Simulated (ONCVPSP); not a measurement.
**Pseudopotential generation for plutonium (Pu): ONCV, PW91, scalar-relativistic.**

The input file (ONCVPSP 4.0.1):

```
# ATOM AND REFERENCE CONFIGURATION
# atsym  z   nc   nv     iexc    psfile
  Pu 94.00   13    5  -109134      upf
#
#   n    l    f
    1    0    2.00
    2    0    2.00
    2    1    6.00
    3    0    2.00
    3    1    6.00
    3    2   10.00
    4    0    2.00
    4    1    6.00
    4    2   10.00
    4    3   14.00
    5    0    2.00
    5    1    6.00
    5    2   10.00
    5    3    6.00
    6    0    2.00
    6    1    6.00
    6    2    0.50
    7    0    1.50
#
# PSEUDOPOTENTIAL AND OPTIMIZATION
# lmax
    3
#
#   l,   rc,      ep,       ncon, nbas, qcut
    0    2.45    0.00    3    8    5.20
    1    1.95    0.00    4    8    3.70
    2    3.35    0.00    4    9    4.80
    3    1.90    0.00    3    8    9.70
#
# LOCAL POTENTIAL
# lloc, lpopt,  rc(5),   dvloc0
    4    5    1.90    1.00
#
# VANDERBILT-KLEINMAN-BYLANDER PROJECTORs
# l, nproj, debl
    0    2    3.90
    1    3    1.30
    2    2    3.40
    3    2    2.10
#
# MODEL CORE CHARGE
# icmod, fcfact, rcfact
    3    2.00    1.75
#
# LOG DERIVATIVE ANALYSIS
# epsh1, epsh2, depsh
   -3.00    5.00    0.02
#
# OUTPUT GRID
# rlmax, drl
    6.00    0.01
#
# TEST CONFIGURATIONS
# ncnf
    4
# nvcnf
#   n    l    f
    5
    5    3    6.00
    6    0    2.00
    6    1    6.00
    6    2    0.00
    7    0    2.00
#
    5
    5    3    6.00
    6    0    2.00
    6    1    6.00
    6    2    0.00
    7    0    1.00
#
    5
    5    3    6.00
    6    0    2.00
    6    1    6.00
    6    2    0.00
    7    0    0.00
#
    6
    5    3    6.00
    6    0    2.00
    6    1    6.00
    6    2    0.00
    7    0    0.00
    7    1    1.00
#
```

Command:

```bash
oncvpsp.x < Pu.dat > Pu.out
```

The program printed (shortened: citation, most of the input echo, consistency checks and plot data are left out):

```
ONCVPSP  (Optimized Norm-Conservinng Vanderbilt PSeudopotential)
scalar-relativistic version 4.0.1

#   n    l    f        energy (Ha)
    1    0    2.00    -4.4988073E+03
    2    0    2.00    -8.4805678E+02
    2    1    6.00    -6.9846098E+02
    3    0    2.00    -2.1555108E+02
    3    1    6.00    -1.7427508E+02
    3    2   10.00    -1.3981649E+02
    4    0    2.00    -5.5565832E+01
    4    1    6.00    -4.2105229E+01
    4    2   10.00    -2.9021231E+01
    4    3   14.00    -1.5301196E+01
    5    0    2.00    -1.2393336E+01
    5    1    6.00    -8.1888370E+00
    5    2   10.00    -3.8869823E+00
    5    3    6.00    -6.4515002E-02
    6    0    2.00    -1.7929165E+00
    6    1    6.00    -8.1447501E-01
    6    2    0.50    -4.5304986E-02
    7    0    1.50    -1.3949160E-01

Reference configufation results
  iterations    37
  all-electron total energy (Ha)   -2.95733346D+04

Begin loop to  construct optimized pseudo wave functions
and semi-local pseudopoentials for all angular momenta

Calculating optimized projector #   1

 for l=   0

    Fraction of norm inside rc  0.974496
    Optimizing pswf for qcut=   5.19 a_B^-1,  ecut=  13.49 Ha
    Residual kinetic energy error=  5.85D-07 Ha

    Energy error per electron        Cutoff
         Ha          eV             Ha
         0.01000     0.27211        5.38
         0.00100     0.02721        8.35
         0.00010     0.00272       10.35
         0.00001     0.00027       11.68

Calculating optimized projector #   2

 for l=   0

    Fraction of norm inside rc  0.087027
    Optimizing pswf for qcut=   5.19 a_B^-1,  ecut=  13.49 Ha
    Residual kinetic energy error=  8.17D-07 Ha

    Energy error per electron        Cutoff
         Ha          eV             Ha
         0.01000     0.27211        2.65
         0.00100     0.02721        7.84
         0.00010     0.00272       10.24
         0.00001     0.00027       11.78

   Wellstate for l =  1  n =  7
     eigenvalue =   0.4855
     asymptotic potential =   0.9855
     half-point radius =  3.7378

   Wellstate for l =  1  n =  8
     eigenvalue =   1.7855
     asymptotic potential =   2.2855
     half-point radius =  3.9634

Calculating optimized projector #   1

 for l=   1

    Fraction of norm inside rc  0.657784
    Optimizing pswf for qcut=   3.71 a_B^-1,  ecut=   6.88 Ha
    Residual kinetic energy error=  7.17D-03 Ha

    Energy error per electron        Cutoff
         Ha          eV             Ha
         0.01000     0.27211        4.38
         0.00100     0.02721       41.90
         0.00010     0.00272       54.07
         0.00001     0.00027       71.42

Calculating optimized projector #   2

 for l=   1

    Fraction of norm inside rc  0.137436
    Optimizing pswf for qcut=   3.71 a_B^-1,  ecut=   6.88 Ha
    Residual kinetic energy error=  5.25D-03 Ha

    Energy error per electron        Cutoff
         Ha          eV             Ha
         0.01000     0.27211        4.22
         0.00100     0.02721       14.74
         0.00010     0.00272       35.06
         0.00001     0.00027       67.27

Calculating optimized projector #   3

 for l=   1

    Fraction of norm inside rc  0.090450
    Optimizing pswf for qcut=   3.71 a_B^-1,  ecut=   6.88 Ha
    Residual kinetic energy error=  1.28D-02 Ha

    Energy error per electron        Cutoff
         Ha          eV             Ha
         0.01000     0.27211        7.39
         0.00100     0.02721       16.79
         0.00010     0.00272       33.94
         0.00001     0.00027       70.10

   Wellstate for l =  2  n = 10
     eigenvalue =   3.3547
     asymptotic potential =   3.8547
     half-point radius =  5.7206

Calculating optimized projector #   1

 for l=   2

    Fraction of norm inside rc  0.499263
    Optimizing pswf for qcut=   4.80 a_B^-1,  ecut=  11.54 Ha
    Residual kinetic energy error=  1.19D-09 Ha

    Energy error per electron        Cutoff
         Ha          eV             Ha
         0.01000     0.27211        3.40
         0.00100     0.02721        5.02
         0.00010     0.00272        6.50
         0.00001     0.00027        7.84

Calculating optimized projector #   2

 for l=   2

    Fraction of norm inside rc  0.167257
    Optimizing pswf for qcut=   4.80 a_B^-1,  ecut=  11.54 Ha
    Residual kinetic energy error=  6.59D-06 Ha

    Energy error per electron        Cutoff
         Ha          eV             Ha
         0.01000     0.27211        5.83
         0.00100     0.02721        8.19
         0.00010     0.00272       10.31
         0.00001     0.00027       12.04

   Wellstate for l =  3  n =  7
     eigenvalue =   2.0355
     asymptotic potential =   2.5355
     half-point radius =  4.0225

Calculating optimized projector #   1

 for l=   3

    Fraction of norm inside rc  0.799158
    Optimizing pswf for qcut=   9.71 a_B^-1,  ecut=  47.13 Ha
    Residual kinetic energy error=  2.46D-06 Ha

    Energy error per electron        Cutoff
         Ha          eV             Ha
         0.01000     0.27211       29.05
         0.00100     0.02721       34.29
         0.00010     0.00272       38.52
         0.00001     0.00027       42.52

Calculating optimized projector #   2

 for l=   3

    Fraction of norm inside rc  0.124441
    Optimizing pswf for qcut=   9.71 a_B^-1,  ecut=  47.13 Ha
    Residual kinetic energy error=  6.77D-07 Ha

    Energy error per electron        Cutoff
         Ha          eV             Ha
         0.01000     0.27211       29.16
         0.00100     0.02721       35.20
         0.00010     0.00272       39.85
         0.00001     0.00027       43.21

Construct Vanderbilt / Kleinmman-Bylander projectors

B matrix Hermiticity error, ll=   0
   1   2    1.5756E-04

  Orthonormal projector coefficients  4.3964E+00  5.4650E-01

B matrix Hermiticity error, ll=   1
   1   2    1.6933E-04
   1   3   -3.1387E-04
   2   3    9.9061E-05

  Orthonormal projector coefficients  5.4623E+01  5.4916E+00  1.5576E+00

B matrix Hermiticity error, ll=   2
   1   2   -1.0541E-04

  Orthonormal projector coefficients  2.2460E+00  3.6193E-01

B matrix Hermiticity error, ll=   3
   1   2   -3.1390E-04

  Orthonormal projector coefficients -7.8882E+00 -2.2659E+00

Model core correction analysis
  based on d2Exc/dn_idn_j

d2excae - all-electron derivatives

   -1.395679D-02   -1.474672D-02   -1.177684D-02   -4.360416D-03
   -2.951302D-03
   -1.474655D-02   -2.158007D-02   -1.703304D-02   -3.464683D-03
   -1.274390D-03
   -1.177663D-02   -1.703299D-02   -1.899596D-02   -7.417782D-03
   -3.151702D-03
   -4.360026D-03   -3.464605D-03   -7.417552D-03   -1.652144D-02
   -1.899584D-02
   -2.950293D-03   -1.274168D-03   -3.150641D-03   -1.899053D-02
   -2.564137D-02

d2excps - pseudofunction derivatives with no core correction

   -2.572176D-02   -2.398190D-02   -1.660476D-02   -4.939979D-03
   -3.561434D-03
   -2.398139D-02   -3.028996D-02   -1.815389D-02   -3.800688D-03
   -2.150444D-03
   -1.660479D-02   -1.815408D-02   -1.979052D-02   -7.688608D-03
   -3.293232D-03
   -4.939614D-03   -3.800626D-03   -7.688397D-03   -1.651452D-02
   -1.902081D-02
   -3.560468D-03   -2.150504D-03   -3.292164D-03   -1.901549D-02
   -2.572459D-02

rms 2nd derivative error    4.185617E-03

rmatch, rhocmatch    1.1130    7.9252

Teter function model core charge with specified parameters

d2excps - pseudofunction derivatives with core correction

   -1.768826D-02   -1.679268D-02   -1.257167D-02   -4.407345D-03
   -3.127388D-03
   -1.679266D-02   -1.812170D-02   -1.350709D-02   -3.210115D-03
   -1.342880D-03
   -1.257160D-02   -1.350701D-02   -1.598297D-02   -6.926338D-03
   -3.122150D-03
   -4.406996D-03   -3.210031D-03   -6.926113D-03   -1.620335D-02
   -1.891060D-02
   -3.126406D-03   -1.342671D-03   -3.121140D-03   -1.890527D-02
   -2.555236D-02

rms 2nd derivative error    1.676629E-03

Pseudoatom total energy  -71.943603

Diagnostic tests using Vanderbilt-Kleinman-Bylander pseudopotentials
  1 or more projectors used as specified by nproj input data

   l    rcore       rmatch      e in        delta e   norm test  slope test

   0   2.4515464   2.5259807  -1.7929165   0.0000045   1.0001577   1.0001485
   0   2.4515464   2.5259807  -0.1394916   0.0000026   1.0000357   1.0000083

   1   1.9530657   2.0123650  -0.8144750  -0.0000043   1.0001046   1.0001195
   1   1.9530657   2.0123650   0.4855250   0.0000026   1.0002878   1.0002878
   1   1.9530657   2.0123650   1.7855250   0.0000278   1.0003725   1.0003725

   2   3.3661472   3.4683507  -0.0453050   0.0000001   1.0000099   1.0000104
   2   3.3661472   3.4683507   3.3546950   0.0000328   1.0000962   1.0000962

   3   1.9068869   1.9647841  -0.0645150  -0.0000044   1.0001703   1.0001575
   3   1.9068869   1.9647841   2.0354850   0.0000175   1.0002407   1.0002407

 Testing for bound ghosts
   n   l    E NL Schr. Eq   E Basis Diag.   E Cutoff

   1   0       -1.792912       -1.792915     44.15
   2   0       -0.139489       -0.123960     44.15

   2   1       -0.814479       -0.814332    103.56

   3   2       -0.045305       -0.043028     39.06

   4   3       -0.064519       -0.062987    106.99

 Testing for highly-localized positive-energy ghosts
       l    <radius>/rc     E Basis Diag.   E Cutoff

       0        0.898032        3.637569     44.15  WARNING - GHOST(+)

       1        0.505648      104.321165    103.56  WARNING - GHOST(+)

Test configuration 0

   n   l     f        eae           eps        diff
   1   0  2.0000-4498.80733826
   2   0  2.0000 -848.05678156
   2   1  6.0000 -698.46097580
   3   0  2.0000 -215.55108269
   3   1  6.0000 -174.27508462
   3   2 10.0000 -139.81649276
   4   0  2.0000  -55.56583179
   4   1  6.0000  -42.10522905
   4   2 10.0000  -29.02123055
   4   3 14.0000  -15.30119639
   5   0  2.0000  -12.39333574
   5   1  6.0000   -8.18883701
   5   2 10.0000   -3.88698229
   5   3  6.0000   -0.06451500   -0.06451939   -4.39D-06
   6   0  2.0000   -1.79291647   -1.79291201    4.47D-06
   6   1  6.0000   -0.81447501   -0.81447932   -4.31D-06
   6   2  0.5000   -0.04530499   -0.04530488    1.06D-07
   7   0  1.5000   -0.13949160   -0.13948897    2.63D-06

    Total energies and differences
      AE_ref= -2.95733346D+04  AE_tst= -2.95733346D+04  dif=  0.00D+00
      PS_ref= -7.19436035D+01  PS_tst= -7.19436035D+01  dif=  1.37D-11
      PSP excitation error= -1.37D-11

Test configuration 1

   n   l     f        eae           eps        diff
   1   0  2.0000-4498.81535511
   2   0  2.0000 -848.06540583
   2   1  6.0000 -698.46960959
   3   0  2.0000 -215.55937501
   3   1  6.0000 -174.28337411
   3   2 10.0000 -139.82485397
   4   0  2.0000  -55.57413430
   4   1  6.0000  -42.11355126
   4   2 10.0000  -29.02957439
   4   3 14.0000  -15.30950240
   5   0  2.0000  -12.40182677
   5   1  6.0000   -8.19747304
   5   2 10.0000   -3.89601813
   5   3  6.0000   -0.07393208   -0.07400966   -7.76D-05
   6   0  2.0000   -1.80340940   -1.80275843    6.51D-04
   6   1  6.0000   -0.82409666   -0.82448235   -3.86D-04
   7   0  2.0000   -0.14314011   -0.14310977    3.03D-05

    Total energies and differences
      AE_ref= -2.95733346D+04  AE_tst= -2.95733814D+04  dif= -4.68D-02
      PS_ref= -7.19436035D+01  PS_tst= -7.19903772D+01  dif= -4.68D-02
      PSP excitation error=  2.37D-05

Test configuration 2

   n   l     f        eae           eps        diff
   1   0  2.0000-4499.04153573
   2   0  2.0000 -848.29047797
   2   1  6.0000 -698.69472572
   3   0  2.0000 -215.78343137
   3   1  6.0000 -174.50743003
   3   2 10.0000 -140.04894574
   4   0  2.0000  -55.79834719
   4   1  6.0000  -42.33778814
   4   2 10.0000  -29.25380115
   4   3 14.0000  -15.53362182
   5   0  2.0000  -12.62613861
   5   1  6.0000   -8.42203576
   5   2 10.0000   -4.12111985
   5   3  6.0000   -0.29995596   -0.30033672   -3.81D-04
   6   0  2.0000   -2.03192728   -2.03094583    9.81D-04
   6   1  6.0000   -1.05291966   -1.05298658   -6.69D-05
   7   0  1.0000   -0.32915777   -0.32917682   -1.91D-05

    Total energies and differences
      AE_ref= -2.95733346D+04  AE_tst= -2.95731473D+04  dif=  1.87D-01
      PS_ref= -7.19436035D+01  PS_tst= -7.17561358D+01  dif=  1.87D-01
      PSP excitation error= -1.23D-04

Test configuration 3

psatom: WARNING lschvkbb convergence error n,l,iter=   3   2   4
ea(ii),et,emin,emax -4.964846E-02 -5.461331E-02 -5.461331E-02 -5.461331E-02
run_config: WARNING for fully non-local PS atom, stg. 1
 WARNING no output for configuration 4

Test configuration 4

psatom: WARNING lschvkbb convergence error n,l,iter=   3   2   4
ea(ii),et,emin,emax -4.964846E-02 -5.461331E-02 -5.461331E-02 -5.461331E-02
run_config: WARNING for fully non-local PS atom, stg. 1
 WARNING no output for configuration 5
```

The run took about 5.7 s on one core of a shared server CPU.
